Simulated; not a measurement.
Values are calculated unless marked as measured or tabulated.
Q: Coulomb parameter of the 4f shell of neutral ytterbium in the model configuration [Xe] 4f13 5d1 6s2, as a second difference U = [E(n + 0.25) + E(n - 0.25) - 2 E(n)] / (0.25)^2 with all orbitals relaxed. "Bare": the charge of the atom changes with n. "Screened": the 5d shell takes up the change at fixed total charge, which measures U(4f,4f) + U(5d,5d) - 2 U(4f,5d). Code: a radial shooting solver on a logarithmic mesh with Libxc functionals. Model: scalar-relativistic Kohn-Sham, LDA (Slater exchange, Perdew-Wang correlation), spin-unpolarised, spherical densities, finite nucleus; Fermi nuclear charge, rms radius 5.3108 fm. Estimate both.

A: U(bare) = 14.094 eV, U(screened by 5d) = 5.711 eV, against the Slater integral F0(4f,4f) = 34.540 eV with frozen orbitals. The step up makes a negative ion, whose loosely bound charge lowers the bare value.

Time and hardware: 5 timed runs behind this needed 0.17 to 0.19 s of wall time each (median 0.17 s), on one thread (processor not recorded).
